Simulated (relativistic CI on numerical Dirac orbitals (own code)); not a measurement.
Line list: Electric-dipole lines, Cf73+

Computed by Dirac-Coulomb-Breit CI, KLI orbitals optimised for each configuration, QED by a radiative potential, unscaled Slater integrals (own radial code, finite nucleus).

Configurations in the expansion (outside the closed core [Ne]): 3s2 3p6 3d7, 3s2 3p5 3d8, 3s2 3p4 3d9, 3s 3p6 3d8, 3p6 3d9, 3s 3p5 3d9, 3s2 3p6 3d6 4s, 3s2 3p6 3d6 4p, 3s2 3p4 3d8 4s, 3s2 3p6 3d6 4d, 3s2 3p5 3d7 4s, 3s2 3p4 3d8 4p, 3s2 3p6 3d6 4f, 3s2 3p4 3d8 4d, 3s2 3p5 3d7 4p, 3s2 3p6 3d5 4s2, 3s 3p5 3d8 4s, 3s2 3p5 3d7 4d, 3s2 3p6 3d5 4s 4p, 3s 3p5 3d8 4p, 3s2 3p5 3d7 4f, 3s 3p6 3d7 4s, 3s2 3p6 3d6 5s, 3s2 3p6 3d5 4s 4d, 3s 3p5 3d8 4d, 3s2 3p5 3d6 4s2, 3s2 3p6 3d6 5p, 3p6 3d8 4s, 3s2 3p6 3d6 5d, 3s 3p6 3d7 4p, 3s2 3p6 3d6 5f, 3p6 3d8 4p, 3s 3p6 3d6 4s2, 3s2 3p5 3d7 5s. Levels of other configurations are missing.

| λ vac (nm) | Lower | Upper | A (s⁻¹) | gf | Branching (%) |
| --- | --- | --- | --- | --- | --- |
| 0.30231 | 3s2 3p6 3d7 4F_9/2 [1] | 3s2 3p5 3d7 4s 4F°_9/2 [254] | 3.78e+13 | 5.19e-01 | 84.1 |
| 0.30417 | 3s2 3p6 3d7 4F_9/2 [5] | 3s2 3p5 3d7 4s 2G°_9/2 [388] | 4.70e+13 | 6.51e-01 | 61.4 |
| 0.30434 | 3s2 3p6 3d7 2H_11/2 [8] | 3s2 3p5 3d7 4s 2H°_11/2 [397] | 4.61e+13 | 7.69e-01 | 77.1 |
| 0.30581 | 3s2 3p6 3d7 4F_9/2 [1] | 3s2 3p5 3d7 4s 2G°_9/2 [242] | 6.09e+13 | 8.54e-01 | 97.9 |
| 0.30595 | 3s2 3p6 3d7 4P_5/2 [7] | 3s2 3p5 3d7 4s 4D°_7/2 [381] | 7.25e+13 | 8.14e-01 | 83.4 |
| 0.30599 | 3s2 3p6 3d7 2H_11/2 [8] | 3s2 3p5 3d7 4s 2I°_13/2 [379] | 8.94e+13 | 1.76e+00 | 99.5 |
| 0.30627 | 3s2 3p6 3d7 4F_9/2 [1] | 3s2 3p5 3d7 4s 4G°_11/2 [238] | 3.54e+13 | 5.97e-01 | 95.5 |
| 0.30633 | 3s2 3p6 3d7 2D_5/2 [3] | 3s2 3p5 3d7 4s 2F°_7/2 [248] | 8.41e+13 | 9.47e-01 | 95.9 |
| 0.30646 | 3s2 3p6 3d7 4F_7/2 [4] | 3s2 3p5 3d7 4s 4G°_9/2 [367] | 6.02e+13 | 8.48e-01 | 86.6 |
| 0.30660 | 3s2 3p6 3d7 4F_9/2 [5] | 3s2 3p5 3d7 4s 4G°_11/2 [369] | 7.75e+13 | 1.31e+00 | 91.8 |
| 0.30688 | 3s2 3p6 3d7 4F_9/2 [1] | 3s2 3p5 3d7 4s 4G°_11/2 [237] | 7.69e+13 | 1.30e+00 | 99.6 |
| 0.30712 | 3s2 3p6 3d7 2P_3/2 [2] | 3s2 3p5 3d7 4s 2D°_5/2 [244] | 6.20e+13 | 5.26e-01 | 97.9 |
| 0.31402 | 3s2 3p6 3d7 4F_9/2 [1] | 3s2 3p6 3d6 4p 2F°_7/2 [206] | 4.07e+13 | 4.82e-01 | 66.9 |
| 0.31439 | 3s2 3p6 3d7 4F_9/2 [1] | 3s2 3p6 3d6 4p 4F°_9/2 [204] | 3.70e+13 | 5.48e-01 | 87.8 |
| 0.31480 | 3s2 3p6 3d7 2H_11/2 [8] | 3s2 3p6 3d6 4p 2H°_11/2 [304] | 5.49e+13 | 9.79e-01 | 86.0 |
| 0.33229 | 3s2 3p6 3d7 4F_7/2 [4] | 3s2 3p6 3d6 4p 4G°_9/2 [221] | 3.14e+13 | 5.21e-01 | 58.3 |
| 0.33286 | 3s2 3p6 3d7 4F_9/2 [1] | 3s2 3p6 3d6 4p 2H°_11/2 [164] | 4.09e+13 | 8.16e-01 | 99.7 |
| 0.33300 | 3s2 3p6 3d7 4F_9/2 [1] | 3s2 3p6 3d6 4p 4F°_9/2 [163] | 3.44e+13 | 5.72e-01 | 99.7 |
| 0.33360 | 3s2 3p6 3d7 2H_11/2 [8] | 3s2 3p6 3d6 4p 2H°_11/2 [223] | 4.38e+13 | 8.76e-01 | 68.7 |
| 0.33370 | 3s2 3p6 3d7 4F_9/2 [1] | 3s2 3p6 3d6 4p 4D°_7/2 [158] | 2.98e+13 | 3.98e-01 | 91.4 |
| 0.65820 | 3s2 3p6 3d7 2H_9/2 [15] | 3s2 3p5 3d8 2F°_7/2 [71] | 3.66e+13 | 1.90e+00 | 55.8 |
| 0.66225 | 3s2 3p6 3d7 2G_7/2 [17] | 3s2 3p5 3d8 2D°_5/2 [70] | 3.25e+13 | 1.28e+00 | 50.6 |
| 0.66323 | 3s2 3p5 3d8 2G°_9/2 [40] | 3s2 3p4 3d9 2F_7/2 [94] | 4.44e+13 | 2.34e+00 | 58.3 |
| 0.66335 | 3s2 3p6 3d7 4F_9/2 [5] | 3s2 3p5 3d8 2G°_9/2 [61] | 1.62e+13 | 1.07e+00 | 27.3 |
| 0.66519 | 3s2 3p6 3d7 4F_7/2 [4] | 3s2 3p5 3d8 4D°_7/2 [60] | 1.52e+13 | 8.06e-01 | 27.9 |
| 0.66530 | 3s2 3p6 3d7 2D_3/2 [23] | 3s2 3p5 3d8 2D°_3/2 [79] | 5.36e+13 | 1.42e+00 | 99.7 |
| 0.66664 | 3s2 3p5 3d8 2H°_11/2 [35] | 3s2 3p4 3d9 2G_9/2 [90] | 5.18e+13 | 3.45e+00 | 70.8 |
| 0.66740 | 3s2 3p6 3d7 2H_11/2 [8] | 3s2 3p5 3d8 2G°_9/2 [61] | 3.77e+13 | 2.52e+00 | 63.8 |
| 0.66797 | 3s2 3p6 3d7 4F_9/2 [5] | 3s2 3p5 3d8 4D°_7/2 [60] | 1.53e+13 | 8.17e-01 | 28.1 |
| 0.66802 | 3s2 3p6 3d7 2F_7/2 [10] | 3s2 3p5 3d8 2F°_5/2 [63] | 3.05e+13 | 1.23e+00 | 52.7 |
| 0.67201 | 3s2 3p6 3d7 4P_5/2 [7] | 3s2 3p5 3d8 4D°_7/2 [60] | 1.84e+13 | 9.95e-01 | 33.8 |
| 0.67338 | 3s2 3p6 3d7 2H_9/2 [15] | 3s2 3p5 3d8 2H°_9/2 [69] | 2.16e+13 | 1.47e+00 | 82.5 |
| 0.71519 | 3s2 3p4 3d9 4F_9/2 [50] | 3s 3p5 3d9 2F°_7/2 [113] | 4.43e+13 | 2.72e+00 | 59.2 |
| 0.72086 | 3s2 3p5 3d8 2F°_7/2 [21] | 3s 3p6 3d8 4P_5/2 [74] | 2.88e+13 | 1.34e+00 | 48.7 |
| 0.72143 | 3s2 3p5 3d8 4G°_11/2 [19] | 3s 3p6 3d8 4F_9/2 [73] | 3.71e+13 | 2.90e+00 | 62.5 |
| 0.72359 | 3s2 3p5 3d8 4G°_9/2 [29] | 3s 3p6 3d8 4F_7/2 [81] | 3.15e+13 | 1.98e+00 | 59.3 |
| 1.5007 | 3s2 3p6 3d7 4F_9/2 [1] | 3s2 3p5 3d8 2F°_7/2 [25] | 6.62e+12 | 1.79e+00 | 89.6 |
| 1.5121 | 3s2 3p6 3d7 4F_7/2 [4] | 3s2 3p5 3d8 2D°_5/2 [37] | 3.31e+12 | 6.81e-01 | 58.9 |
| 1.5183 | 3s2 3p6 3d7 4F_9/2 [5] | 3s2 3p5 3d8 2G°_7/2 [38] | 5.35e+12 | 1.48e+00 | 81.4 |
| 1.5267 | 3s2 3p6 3d7 2D_5/2 [3] | 3s2 3p5 3d8 2P°_3/2 [28] | 4.89e+12 | 6.83e-01 | 70.9 |
| 1.5314 | 3s2 3p6 3d7 2H_11/2 [8] | 3s2 3p5 3d8 2G°_9/2 [40] | 5.25e+12 | 1.85e+00 | 83.8 |
| 1.5330 | 3s2 3p6 3d7 4P_5/2 [7] | 3s2 3p5 3d8 4S°_3/2 [39] | 5.34e+12 | 7.53e-01 | 86.0 |
| 1.5385 | 3s2 3p5 3d8 2F°_7/2 [25] | 3s2 3p4 3d9 2D_5/2 [54] | 8.23e+12 | 1.75e+00 | 67.1 |
| 1.5529 | 3s2 3p6 3d7 2D_5/2 [3] | 3s2 3p5 3d8 2D°_5/2 [27] | 3.37e+12 | 7.31e-01 | 83.6 |
| 1.5742 | 3s2 3p6 3d7 4F_9/2 [1] | 3s2 3p5 3d8 4F°_9/2 [22] | 3.32e+12 | 1.23e+00 | 97.1 |

Terms are leading LS components. Brackets give the number of a level in order of energy, since labels repeat. The list gives strong lines, with weight on those to low levels, without lines whose two gauges differ by over a factor of 2.5, among the lowest 400 of 9870 levels, so that lines to higher ones, which can be the strongest, are missing. Levels whose partners in the same complex of configurations lie outside the list can be far off, and so can their lines. Rates are taken at the computed energies, electric ones in the length gauge.

At this charge energies of transitions that change n are usually good to better than 1 %, and those within a shell (Δn = 0) to a few per cent.

LS names give the leading component of a level, which can be under half, so a name can repeat, a term be missing and a line seem to break the LS rules.

Time and hardware: the calculation behind this took 9.1 s (wall time) on one thread (processor not recorded).
